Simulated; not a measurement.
Q: The table gives one normalised radial function P(r) = r R(r) (large component) of Th+ in [Hg] 6p5.5 6d1.5 7s2 (r in bohr). Method: Dirac Kohn-Sham, PBE, spin-unpolarised, spherical densities, point nucleus; open shells fill j = l - 1/2 first; computed with a radial shooting solver on a logarithmic mesh with Libxc functionals.

r            P
0.0008972   0.0577
0.001438    0.0774
0.002306    0.0997
0.003727    0.1199
0.005974    0.1255
0.009578    0.0963
0.01536     0.0103
0.02462    -0.1209
0.03947    -0.1893
0.06327    -0.0225
0.1023      0.2570
0.1639      0.0318
0.2628     -0.3750
0.4214      0.2305
0.6755      0.4100
1.083      -0.7143
1.736      -0.8482
2.806      -0.2129
4.498      -0.0119
7.212      -0.0001
11.56      0.0000

Which n and l does it have? It may be an empty orbital.

A: n = 6, l = 0: the number of nodes gives n - l - 1 = 5, the rise at small r points to l (this Dirac orbital starts as r^gamma with gamma = sqrt((l + 1)^2 - (Z/c)^2) = 0.75; the j = 1/2 orbital of l + 1 starts with the same power, but with a smaller coefficient, and then steepens), and the extent must fit the shell. The curve is that of 6s1/2. 6s1/2: eigenvalue -53.814 eV, 5 radial nodes at r = 0.0160, 0.0655, 0.168, 0.372, 0.816 bohr, <r> = 1.53 bohr, 90 % of the charge inside 2.17 bohr.

Run time: the calculation behind this took 0.2 s (wall time) on one thread of Arm Neoverse V2. The host was shared, so the time is rough.
